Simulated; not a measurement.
Question: All-electron atom: U XI in [Hg] 6p2 (the NIST ground configuration). All-electron calculation, scalar-relativistic Kohn-Sham, LDA (Slater exchange, VWN5 correlation), spin-polarised, spherical densities, finite nucleus; open shells are filled with parallel spins first (spin-orbit coupling, left out, can overturn this in heavy ions); Fermi nuclear charge, rms radius 5.8571 fm. Program: a radial shooting solver on a logarithmic mesh with Libxc functionals. Some entries of the table are withheld. Estimate them.

orbital  occ.  eigenvalue (hartree)  <r^2> (bohr^2)
1s up       1             -4262.227       0.0002623
1s down     1             -4262.221       0.0002623
2s up       1             -801.4848        0.003918
2s down     1             -801.4820        0.003918
2p up       3             -667.6050        0.003498
2p down     3             -667.6012        0.003498
3s up       1             -206.4170         0.02509
3s down     1             -206.4138         0.02509
3p up       3             -169.2289         0.02687
3p down     3             -169.2254         0.02687
3d up       5             -136.7805         0.02237
3d down     5             -136.7772         0.02237
4s up       1             -56.55603          0.1158
4s down     1             -56.55117          0.1158
4p up       3             -44.39100          0.1351
4p down     3             -44.38578          0.1351
4d up       5             -32.10326          0.1474
4d down     5             -32.09767          0.1473
4f up       7             -19.07687          0.1467
4f down     7             -19.07117          0.1466
5s up       1             -16.65480          0.4920
5s down     1             -16.64283          0.4917
5p up       3                   (1)          0.6202
5p down     3                   (2)          0.6190
5d up       5              -8.78782             (3)
5d down     5              -8.76656             (4)
6s up       1              -6.45220           1.971
6s down     1              -6.37874           1.958
6p up       2              -5.27955           2.547
6p down     0              -5.19626           2.546

Answer: 
(1) 5p up eigenvalue (hartree): -12.84099
(2) 5p down eigenvalue (hartree): -12.82722
(3) 5d up <r^2> (bohr^2): 0.8356
(4) 5d down <r^2> (bohr^2): 0.8304

The run behind this took 0.3 s on one thread (processor not recorded).
